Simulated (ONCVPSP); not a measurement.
# sulfur (S): ONCV pseudisation with LDA (Perdew-Wang 92), non-relativistic reference atom.

ONCVPSP 4.0.1 input, shortened (lines: element, Z, core and valence counts, functional; n l f; lmax; l rc ep ncon nbas qcut; lloc lpopt rc5 dvloc0; l nproj debl; icmod fcfact rcfact), LDA (Perdew-Wang 92), non-relativistic:

```
  S 16.00    3    2  -001012      upf
    1    0    2.00
    2    0    2.00
    2    1    6.00
    3    0    1.75
    3    1    4.25
    2
    0    1.10    0.00    4    7    5.40
    1    1.50    0.00    4    7    5.20
    2    1.55    0.38    4    7    5.90
    4    5    0.90    2.00
    0    2    1.30
    1    2    3.60
    2    1    3.00
    1    0.55    0.00
```

All-electron outer shells of the reference configuration (LDA (PZ), non-relativistic, ld1.x):

```json
{"shell": "2s", "level (eV)": "-209.87", "outermost node (bohr)": "0.13", "outermost maximum (bohr)": "0.39"}
{"shell": "2p", "level (eV)": "-156.84", "outermost node (bohr)": "–", "outermost maximum (bohr)": "0.33"}
{"shell": "3s", "level (eV)": "-17.34", "outermost node (bohr)": "0.60", "outermost maximum (bohr)": "1.40"}
{"shell": "3p", "level (eV)": "-7.26", "outermost node (bohr)": "0.58", "outermost maximum (bohr)": "1.59"}
```

**Question.** Is a potential produced?

**Answer.** No. ONCVPSP 4.0.1 stopped with "optimize: ERROR ps0norm > uunorm, code will stop": the continuity conditions at rc already need more norm inside rc than the all-electron wave has, so norm conservation cannot be met. It happened in the s channel.

The ONCVPSP run behind this lasted 0.24 s of wall time on one thread (processor not recorded).
